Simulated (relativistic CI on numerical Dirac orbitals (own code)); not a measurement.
**Og¹⁰⁺: q coefficients and field-shift factors**

Calculated at this level of theory: Dirac-Coulomb-Breit CI, KLI orbitals optimised for each configuration, derivatives by finite differences, unscaled Slater integrals, QED left out (own radial code, finite nucleus).

Configurations in the expansion (outside the closed core [Rn] 5f14): 6d⁶7s², 6d⁸, 6d⁶7s7p, 6d⁷7s, 6d⁷7p, 6d⁷7d, 6d⁶7s8s. Double excitations out of closed p, d and f shells are left out; levels of such configurations are missing from the list, as are those of other unlisted configurations, and high levels can miss mixing partners.

With x = (α/α₀)² − 1 an excitation energy changes as ω = ω₀ + qx; K = 2q/ω₀ is the relative enhancement. Terms are leading LS components, so labels can repeat. The field-shift factor is F = δν/δ⟨r²⟩ for the transition from the lowest level.

Lowest level 6d⁸ ³F4.

```
    Level  ω₀ (cm⁻¹)  q (cm⁻¹)       K  F (GHz/fm²)
  6d⁸ ¹D2     8820.4    -14200   -3.22          128
  6d⁸ ³P0    32847.1     -7988  -0.486          106
  6d⁸ ³F3    56570.1     44740    1.58          143
  6d⁸ ³P2    65938.2     26970   0.818          309
  6d⁸ ³P1    70171.7     20220   0.576          374
  6d⁸ ¹G4    75237.0     33520   0.891          235
6d⁷7s ⁵F5   115264.3   -505600   -8.77         4810
  6d⁸ ³F2   121510.7     73540    1.21          424
6d⁷7s ³F4   134617.7   -480100   -7.13         4580
6d⁷7s ³P2   138655.5   -476900   -6.88         4540
6d⁷7s ³D3   142144.0   -498900   -7.02         4780
6d⁷7s ³D1   145046.1   -478200   -6.59         4560
  6d⁸ ¹S0   152031.7     52740   0.694          586
6d⁷7s ³D2   153309.3   -485000   -6.33         4670
6d⁷7s ⁵F4   175657.1   -453500   -5.16         4840
6d⁷7s ⁵F3   179745.4   -456100   -5.08         4930
6d⁷7s ³G5   185867.3   -456700   -4.91         4880
6d⁷7s ⁵P1   187784.1   -450600    -4.8         4870
6d⁷7s ⁵P2   193390.4   -448300   -4.64         4780
6d⁷7s ³F3   193500.4   -447100   -4.62         4800
6d⁷7s ³H6   197704.3   -454300    -4.6         4870
6d⁷7s ³F4   198222.0   -439600   -4.44         4730
6d⁷7s ³P1   200706.0   -444500   -4.43         4780
```

At this charge energies of transitions that change n are usually good to better than 1 %, and those within a shell (Δn = 0) to a few per cent. Terms inside the open d or f shell come out 10 to 20 % too wide with unscaled integrals. Levels and lines within the n = 5 or 6 shells can be off by up to 10 % or somewhat more, and those that change n by about 2 %, since core polarisation is missing.
